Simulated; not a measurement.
Reactions of `F[Si]1([SiH3])[O][GeH2]1`.

Gas-phase electronic energies from the program, PBE0-D4/def2-TZVP geometries. CCSD(T)/CBS is the MP2 limit (def2-TZVPP, def2-QZVPP) plus CCSD(T) − MP2 in def2-TZVPP, frozen cores. Functionals use def2-TZVPP. For Ge, Se outer-core shells are correlated without core-valence functions, which leaves a few kJ/mol of doubt a bond. Scalar relativity is left out up to krypton. Each species was taken in one conformer, which may not be the lowest.

```
                                                                                reaction  MP2/CBS(def2) (kJ/mol)  PBE-D4 (kJ/mol)  PBE0-D4 (kJ/mol)
   `F[Si]1([SiH3])[O][GeH2]1` + `[GeH3][SeH]` → `[SiH3][Se][GeH3]` + `F[SiH]1[O][GeH2]1`                     -76              -48               -55
                  `F[Si]1([SiH3])[O][GeH2]1` + `NBS` → `[SiH3]NBS` + `F[SiH]1[O][GeH2]1`                     -47              -16               -24
    `F[Si]1([SiH3])[O][GeH2]1` + `CN[SiH2]O` → `CN([SiH3])[SiH2]O` + `F[SiH]1[O][GeH2]1`                     -57              -26               -34
`F[Si]1([SiH3])[O][GeH2]1` + `NB(O)O[SiH3]` → `NB(O[SiH3])O[SiH3]` + `F[SiH]1[O][GeH2]1`                     -91              -59               -69
        `F[Si]1([SiH3])[O][GeH2]1` + `S[SiH2]S` → `[SiH3]S[SiH2]S` + `F[SiH]1[O][GeH2]1`                     -71              -47               -53
          `F[Si]1([SiH3])[O][GeH2]1` + `C=C(F)S` → `C=C(F)S[SiH3]` + `F[SiH]1[O][GeH2]1`                     -65              -42               -47
```

Task: Give the CCSD(T)/CBS values in the same order. (An estimate is asked.)

Result: The calculation gave: -64, -39, -48, -84, -60, -56 kJ/mol.

Largest T1 diagnostic: 0.015, for `F[Si]1([SiH3])[O][GeH2]1`.

Wall times of runs on species here (6 to 14 atoms): PBE-D4/def2-TZVPP single point (14 runs), 1.6 to 7 s each on 2 to 4 threads, plus one NVIDIA H100 GPU for 2 of the runs; PBE0-D4/def2-TZVP vibrational analysis (9 runs), 53 s to 2.9 min each on 2 to 4 threads. They ran on various AMD EPYC, Arm Neoverse and Intel Xeon processors (where recorded). Some hosts and some GPUs were shared, so the times are rough. The program was a development build.
